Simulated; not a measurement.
Results of a calculation; reference values are marked as such.
As I, configuration [Ar] 3d10 4s2 4p(up 2, down 1) (spins set by hand, not the high-spin state). Code: a radial shooting solver on a logarithmic mesh with Libxc functionals. Model: non-relativistic Kohn-Sham, SCAN, spin-polarised, spherical densities, point nucleus; meta-GGA in the generalised Kohn-Sham scheme.

Unscreened Slater integrals over Kohn-Sham orbitals (eV). They are taken over the spin-up orbitals.

integral,value
"F0(4p,4p)",9.8315
"F2(4p,4p)",5.0369
"F0(4p,4s)",10.880
"G1(4p,4s)",7.0274
"F0(4p,3d)",13.006
"F2(4p,3d)",2.3471
"G1(4p,3d)",0.80140
"G3(4p,3d)",0.70445
"F0(4s,4s)",12.367
"F0(4s,3d)",15.910
"G2(4s,3d)",1.3240
"F0(3d,3d)",37.219
"F2(3d,3d)",17.540
"F4(3d,3d)",10.978

Derived for the open shells (J is the average intra-shell exchange parameter used in DFT+U). 4p: J = F2/5 = 1.007 eV.

Cost: the calculation behind this took 0.44 s (wall time) on one thread (processor not recorded).
